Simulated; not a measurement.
The numbers below are computed, except where a source is named.
All-electron atom: Au3+ in [Kr] 4d10 4f14 5s1 5p6 5d8 5f1 (not the ground configuration).

Code: a radial shooting solver on a logarithmic mesh with Libxc functionals. Model: scalar-relativistic Kohn-Sham, exchange-only B88, spin-unpolarised, spherical densities, point nucleus.

Energy parts (eV):
total: -517050.78
kinetic: 578804.93
electron-nucleus: -1283357.71
Hartree: 197222.57
exchange: -9720.58

Orbitals (lengths in bohr, moments of r in powers of bohr; r(max) is where P^2 peaks; r(90%) holds 90 % of the orbital's charge):
| orbital | occ. | eigenvalue (eV) | r(90%) | r(max) | <r> |
|---|---|---|---|---|---|
| 1s | 2 | -80845.82 | 0.0308 | 0.01041 | 0.01686 |
| 2s | 2 | -14304.04 | 0.110 | 0.06015 | 0.07111 |
| 2p | 6 | -12370.90 | 0.105 | 0.04981 | 0.06424 |
| 3s | 2 | -3412.557 | 0.270 | 0.1696 | 0.1838 |
| 3p | 6 | -2852.000 | 0.277 | 0.1690 | 0.1851 |
| 3d | 10 | -2253.726 | 0.260 | 0.1376 | 0.1677 |
| 4s | 2 | -777.9618 | 0.583 | 0.3826 | 0.4069 |
| 4p | 6 | -594.1697 | 0.628 | 0.4027 | 0.4335 |
| 4d | 10 | -373.6628 | 0.683 | 0.4102 | 0.4581 |
| 5s | 1 | -153.9059 | 1.31 | 0.8438 | 0.9163 |
| 4f | 14 | -128.7191 | 0.796 | 0.3752 | 0.4963 |
| 5p | 6 | -104.0477 | 1.51 | 0.9439 | 1.047 |
| 5d | 8 | -47.1219 | 2.06 | 1.158 | 1.375 |
| 5f | 1 | -11.8410 | 5.69 | 3.157 | 3.699 |

The highest occupied level is 5f at -11.841 eV. Summed over all electrons, <r^2> = 50.59 bohr^2, which gives a Langevin (diamagnetic) susceptibility term of -40.1 x 10^-6 cm^3/mol. The density falls to 0.001 e/bohr^3 at r = 4.24 bohr.

Timing: the calculation behind this took 0.22 s (wall time) on one thread (processor not recorded).
